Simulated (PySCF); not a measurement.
Species: ZnMeEt, C3H8Zn (singlet state).
SMILES: `C[CH2][Zn][CH3]`

The closed-shell ground state was solved at several levels (PySCF, density fitting, gas phase, non-relativistic). Geometry: PBE0-D3(BJ)/def2-SVP; no solvent, vibrations or thermal averaging.

| level | basis functions | total energy (Eh) | HOMO (eV) | LUMO (eV) | gap (eV) | dipole (D) |
| --- | --- | --- | --- | --- | --- | --- |
| PBE0/pcSseg-1 (pcSseg-2 on Zn) | 164 | -1898.1367 | -6.81 | 0.61 | 7.42 | 0.10 |
| B3LYP/pcSseg-1 (pcSseg-2 on Zn) | 164 | -1898.6032 | -6.59 | 0.30 | 6.89 | 0.10 |
| PBE0/def2-SVPD | 158 | -1897.7923 | -6.79 | -0.01 | 6.78 | 0.12 |
| PBE/pcSseg-1 (pcSseg-2 on Zn) | 164 | -1898.1025 | -5.68 | -0.18 | 5.50 | 0.09 |

What might PBE/pcJ-1 (pcSseg-1 on Zn) (206 basis functions) give for the same quantities?

Total energy -1897.8974 Eh, HOMO -5.67 eV, LUMO -0.25 eV, gap 5.42 eV, dipole 0.11 D.

Over all these levels, which gives the widest orbital gap and which the narrowest?

PBE0/pcSseg-1 (pcSseg-2 on Zn) (global hybrid, 25 % exact exchange) has the widest, 7.42 eV, and PBE/pcJ-1 (pcSseg-1 on Zn) (GGA) the narrowest, 5.42 eV. Functional and basis both differ between the two, so the spread mixes both effects.

In the pcSseg-1 (pcSseg-2 on Zn) basis, how does the gap go with the fixed share of exact exchange?

PBE (0 %) 5.50 eV; B3LYP (20 %) 6.89 eV; PBE0 (25 %) 7.42 eV. Each rise in the share widens the gap here.

How far do the dipole and the HOMO energy spread over the levels?

The dipole runs from 0.09 to 0.12 D (mean 0.10 D) and the HOMO from -6.81 to -5.67 eV.

Wall-clock times with 12 atoms in the input: B3LYP/pcSseg-1 Zn:pcSseg-2 NMR shielding, 18 s; PBE/pcSseg-1 Zn:pcSseg-2 NMR shielding, 29 s; PBE/pcJ-1 Zn:pcSseg-1 indirect spin-spin coupling, 29 s; PBE0/pcSseg-1 Zn:pcSseg-2 NMR shielding, 35 s; TDDFT PBE0/def2-SVPD, 47 s. They ran on one thread of Intel Xeon Platinum 8259CL. The times give a sense of scale, and aren't a controlled comparison. The hosts were shared with other jobs.
